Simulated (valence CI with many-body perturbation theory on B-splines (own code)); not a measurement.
# Rg LXXII: what the settings do

Computed by configuration interaction combined with many-body perturbation theory (CI+MBPT): four valence electrons over a frozen Dirac-Fock core [Kr], a basis of 6 s, 6 p, 5 d, 5 f, 1 g functions for each j, with the one-electron correlation potential Σ1, the two-electron term Σ2, the three-electron term Σ3, Breit, model QED; selected CI, second order for the rest, scaled by the run's own slope (own B-spline code, finite nucleus).

No measured spectrum was set against this ion. As an estimate, large intervals hold to a few tenths of a per cent, small ones and those within an open d or f shell to about a per cent. The list stops below the first excitations out of the core. Only levels of the ground parity were solved; by the run's estimate the other parity begins above the list, which can be wrong where configurations are misplaced. The start configuration was taken from a lighter ion of the sequence.

The reference run has the lowest level (4d3/2^4) J=0 and an ionisation energy of 5445.41 eV. Its largest variational space holds 7051 state functions.

Levels are named by their leading jj configuration (3d3/2^4 stands for four electrons in 3d with j = 3/2), which in mixed levels can hold well under half, so a name can repeat and another be missing.

Changed runs:
A. highest l with Σ1, explicit Σ2 and valence Breit (higher l get mean screening factors) 3 → 0
B. scale of Σ2 1 → 0.5; cutoff of virtual states (hartree) 24642 → 312000
C. scale of Σ1 1 → 0.9; QED terms on → off
D. correlating orbitals by l 3 3 3 3 1 → 2 2 1 1 0; natural orbitals for correlation on → off (bad on purpose)

Excitation energies of the reference run in cm⁻¹, and shifts in cm⁻¹:

```csv
Level,Reference,A,B,C,D
(4d3/2^3 4d5/2) J=1,1170330,-3409,-1240,-2733,-695
(4d3/2^3 4d5/2) J=4,1239970,+5553,+430,-2736,-131
(4d3/2^3 4d5/2) J=2,1263310,+1432,+42,-2743,+342
(4d3/2^3 4d5/2) J=3,1278490,+3062,+603,-2741,+348
Ionisation energy (eV),5445.41,+4.03,-1.60,-0.63,-0.27
```

Timing: 5 timed runs behind this needed 10 to 26 s of wall time each (median 23 s), on one thread of Intel Xeon 6975P-C (Granite Rapids). The hosts were shared, so the times are rough.
